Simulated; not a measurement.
A made-up structure of C$_{2}$H$_{5}$BN (charge -1), closed shell:

```tsv
atom	x (Å)	y (Å)	z (Å)
B1	-0.8062	1.5822	0.1165
C2	0.5072	0.9226	-0.1204
N3	1.0655	-0.2536	-0.0105
C4	0.0910	-1.2817	0.2243
H5	-1.5004	1.9766	-0.7939
H6	0.5116	-1.2923	1.1973
H7	0.5726	-2.2204	0.5278
H8	-0.5203	-1.5087	-0.6690
H9	-0.6296	-0.9823	1.0178
```

It is relaxed with PBE-D4/def2-SVPD and then PBE0-D4/def2-TZVPD. Atoms count as bonded within 1.22 times the sum of their covalent radii (H–H: 0.88 Å). The end point is not checked to be a true minimum.

**Question.** Does its bonding change? (A judgement: the text doesn't fix the answer.)

**Answer.** The calculation gives: Yes. Formed: N3–H6; broken: C4–H6.

Where it ends: The first stage lowers the energy by 5.78 eV in 12 steps. It ends as C₂H₅BN ([BH][C][NH][CH3]), total charge -1:
```
9
angstrom
B -0.7196 1.7866 -0.2722
C 0.0206 0.7329 0.0281
N 0.7444 -0.4096 0.3066
C -0.0067 -1.6430 0.2265
H -1.3390 2.7521 -0.5691
H 1.2160 -0.3545 1.2029
H 0.6293 -2.4934 0.5126
H -0.3398 -1.7880 -0.8054
H -0.9138 -1.6405 0.8600
```

The highest PBE0 orbital of the anion lies well above zero, so the extra electron may be unbound in the gas phase.

Labels in which every atom is bracketed show which atoms are joined, not bond orders.

For scale, one of the runs: PBE0-D4/def2-TZVPD relaxation, 193 basis functions, launched by `dft run in.yaml --threads 2 --pin off --events-out ev --progress --plain --max-ram 4352MiB`. The run took about 35 s on 2 CPU threads of an Arm Neoverse V1 (shared host).
